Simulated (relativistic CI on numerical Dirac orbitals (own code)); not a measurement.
Method of calculation: Dirac-Coulomb-Breit CI, KLI orbitals optimised for each configuration, QED by a radiative potential, unscaled Slater integrals (own radial code, finite nucleus).

The strongest absorption lines from the ground level of an ion, among the configurations computed and to levels below about 83.7 eV (vacuum wavelength in Å, gf): 155.29 (0.62), 159.34 (1), 160.21 (0.66), 160.73 (0.78), 162.70 (1.7), 168.63 (1.4), 169.78 (0.98), 173.10 (0.63).

Which ion is it?
A. Th15+
B. Pb7+
C. Rn9+
D. Rn11+

D. Rn11+ has 75 electrons and the ground level 5s2 5p6 5d7 4F_9/2; the strongest line goes to 5s2 5p6 5d6 6p 4F°_9/2. The pattern of lines fixes the number of electrons, and along that sequence the line energies rise steadily with the charge (about as its square where n changes within one kind of shell, about linearly where n is kept but much faster in heavy ions where fine structure, which grows about as Z⁴, sets the gap, and irregularly where shells cross), which fixes Z. Configurations outside the model, such as inner-shell arrays, can give stronger lines. At this charge energies of transitions that change n are usually good to better than 1 %, and those within a shell (Δn = 0) to a few per cent. Terms inside the open d or f shell come out 10 to 20 % too wide with unscaled integrals. Levels and lines within the n = 5 or 6 shells can be off by up to 10 % or somewhat more, and those that change n by about 2 %, since core polarisation is missing.

LS names give the leading component of a level, which can be under half, so a name can repeat, a term be missing and a line seem to break the LS rules.

Timing: the calculation behind this took 1.7 s of wall time on one thread (processor not recorded).
